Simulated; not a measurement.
Neutral lawrencium inside a hard spherical wall (all orbitals vanish at R), configuration held at [Rn] 5f14 7s2 7p1 and not refilled when levels cross. Method: scalar-relativistic Kohn-Sham, LDA (Slater exchange, VWN5 correlation), spin-polarised, spherical densities, finite nucleus; open shells are filled with parallel spins first (spin-orbit coupling, left out, can overturn this in heavy ions); Fermi nuclear charge, rms radius 5.95 fm (estimated from 0.836 A^(1/3) + 0.57 fm); computed with a radial shooting solver on a logarithmic mesh with Libxc functionals. Eigenvalues in eV for spin up, with the zero of energy where the potential of the charges vanishes at infinity; a dash marks a level that is unbound or too diffuse for the functional's potential to be trusted. A positive occupied level is held by the wall or, in an anion where self-interaction has pushed it up, behind a barrier. The pressure on the wall is -dE/dV.

| R (bohr) | E (hartree) | kinetic (hartree) | e(6p) | e(5f) | e(7s) | e(6d, empty) | e(7p) | e(6f, empty) | pressure (GPa) |
|---|---|---|---|---|---|---|---|---|---|
| free | -37474.2223 | 46563.810 | -32.639 | -14.498 | -6.889 | -3.294 | -2.150 | - | 0 |
| 20 | -37474.2222 | 46563.810 | -32.639 | -14.498 | -6.888 | -3.294 | -2.149 | 1.102 | < 0.0001 |
| 15 | -37474.2221 | 46563.811 | -32.623 | -14.482 | -6.876 | -3.280 | -2.137 | 1.709 | 0.00100 |
| 12 | -37474.2210 | 46563.819 | -32.538 | -14.396 | -6.811 | -3.208 | -2.059 | 2.550 | 0.0148 |
| 6 | -37474.0773 | 46564.521 | -29.931 | -11.709 | -4.608 | -0.834 | 1.930 | 11.326 | 8.73 |
| 5 | -37473.8399 | 46565.527 | -27.858 | -9.507 | -2.020 | 1.425 | 6.557 | 17.362 | 36.4 |
| 4 | -37473.0834 | 46568.519 | -23.912 | -5.135 | 5.082 | 6.561 | 18.482 | 29.509 | 197 |
| 3.5 | -37472.0914 | 46572.400 | -20.201 | -0.926 | 13.504 | 11.911 | 31.659 | 40.810 | 541 |
| 2 | -37446.6403 | 46665.618 | 39.605 | 54.813 | 170.25 | 97.752 | 233.04 | 176.08 | 35900 |

Cost: 9 timed runs behind this needed 0.3 to 0.38 s of wall time each (median 0.34 s), on one thread (processor not recorded).
